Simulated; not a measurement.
# Which is lower?

The two ends of one reaction step of C₃H₁₁ClSi, singlet (PBE0-D4/def2-TZVP).

A:

Si1  (-0.191, 0.200, -1.663)
C2  (-0.333, 0.333, 2.638)
C3  (-0.804, -1.391, -0.923)
C4  (1.526, 0.639, -1.102)
H5  (-0.256, 0.145, -3.146)
H6  (-0.675, 0.984, 1.834)
Cl7  (-1.472, 1.725, -1.090)
H8  (-0.166, 0.923, 3.538)
H9  (-1.091, -0.424, 2.839)
H10  (0.599, -0.155, 2.350)
H11  (-0.796, -1.339, 0.168)
H12  (-1.824, -1.603, -1.249)
H13  (-0.165, -2.222, -1.233)
H14  (2.234, -0.136, -1.409)
H15  (1.847, 1.587, -1.538)
H16  (1.567, 0.732, -0.014)
(Å)

B:

```xyz
16
angstrom
Si -0.1550 -0.1918 -0.1545
C -0.3981 0.1040 1.6747
C -0.3678 -1.9981 -0.5883
C 1.5011 0.4577 -0.7278
H -1.2260 0.5725 -0.8890
H -1.2384 2.3347 -0.6173
Cl -1.0951 3.5795 -0.3057
H -0.3199 1.1675 1.9134
H -1.3795 -0.2447 2.0054
H 0.3606 -0.4279 2.2556
H 0.3866 -2.6065 -0.0815
H -1.3520 -2.3635 -0.2855
H -0.2633 -2.1612 -1.6636
H 1.6319 0.3149 -1.8032
H 1.5980 1.5251 -0.5148
H 2.3169 -0.0625 -0.2181
```

Computed with an electronic-structure code (basis: def2-TZVPP); correlated methods freeze the cores. B3LYP uses VWN-RPA correlation.

(1) Which structure is lower at CCSD(T), and by how much? (An estimate is asked for; the value comes from the calculation.)

No T1 diagnostic of these runs exceeds 0.009.

## Answers

(1) The calculation gives: A, by 25.53 kcal/mol (electronic energy, against the other). By their contacts, A is a complex of C₂H₇ClSi (C[SiH](C)Cl) + CH₄ and B is a complex of C₃H₁₀Si (C[SiH](C)C) + HCl.

All methods give the same order:

```tsv
method	E(B) − E(A) (kcal/mol)
SPW92	22.05
PBE-D4	24.54
BLYP-D4	25.48
r2SCAN-D4	26.33
B97M-V	26.86
PBE0-D4	25.48
B3LYP-D4	26.24
r2SCAN0-D4	26.72
BHLYP-D4	27.62
CAM-B3LYP-D4	26.20
wB97X-V	26.45
wB97M-V	26.33
B2PLYP	26.80
PBE-QIDH	26.38
RPA on PBE	25.21
HF	30.47
MP2	26.51
CCSD	25.96
CCSD(T)	25.53
```

For scale, one of the runs: CCSD(T)/def2-TZVPP, 331 basis functions, launched by `dft run in.yaml --threads 8 --pin off --events-out ev --progress --plain --max-ram 19148MiB`. Time: 6.1 min of wall clock on 8 CPU threads of an Intel Xeon; the host was shared. Peak host memory: 14 GiB.
